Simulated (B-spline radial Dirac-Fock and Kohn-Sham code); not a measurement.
Binding energies of Bh⁹⁸⁺

System: bohrium as Bh⁹⁸⁺, [He] 2s2 2p5 (predicted ground configuration); nuclear rms radius 5.9733 fm (A = 270).

The run's input, task.json:

```json
{"items": [{
  "Z": 107,
  "q": 98,
  "cfg": [[1, 0, 2], [2, 0, 2], [2, 1, 5]],
  "A": 270,
  "rrms": 5.9733,
  "do": ["binding"]
}]}
```

Launch: `python xray_run.py task.json out`

Method: Dirac-Fock (average of configuration) total-energy differences with a finite nucleus, the Breit interaction including its frequency dependence, and self-energy and vacuum-polarisation corrections. Computed with a radial B-spline solver. The model has no electron correlation. Energies are counted from the vacuum level.

All terms are in eV, carry their sign (relaxation lowers the binding energy) and add up to the binding energy; ⟨r⟩ is the mean radius of the orbital in the initial state.

```csv
subshell,−ε (Koopmans),relaxation,Gaunt,retardation,QED,binding energy,⟨r⟩ (bohr)
K,182536.3,-30.44,-818.77,62.49,-448.98,181300.6,0.011
L1,45321.7,-3.42,-105.18,7.67,-86.40,45134.3,0.043
"L2,3",38744.3,-3.65,-121.77,22.24,-15.31,38625.8,0.046
```

For the deepest level, K (1s), the Breit terms make up -0.417 % of the binding energy, QED -0.248 % and orbital relaxation -0.017 %.

Going to the tabulated ground configuration of the next ion removes an electron from L2,3 (2p), computed at 38625.8 eV. NIST lists 35700 ± 500 eV as the ionisation energy of this species (theoretical), -2925.79 eV from the computed value. Where a p, d or f shell is open in either ion the computed value averages over both j values and all terms, while the table refers to the lowest levels; that difference holds spin-orbit splitting (largest in heavy or highly charged ions), term energies where several electrons share open shells, and correlation, and it can reach 10 % or more.
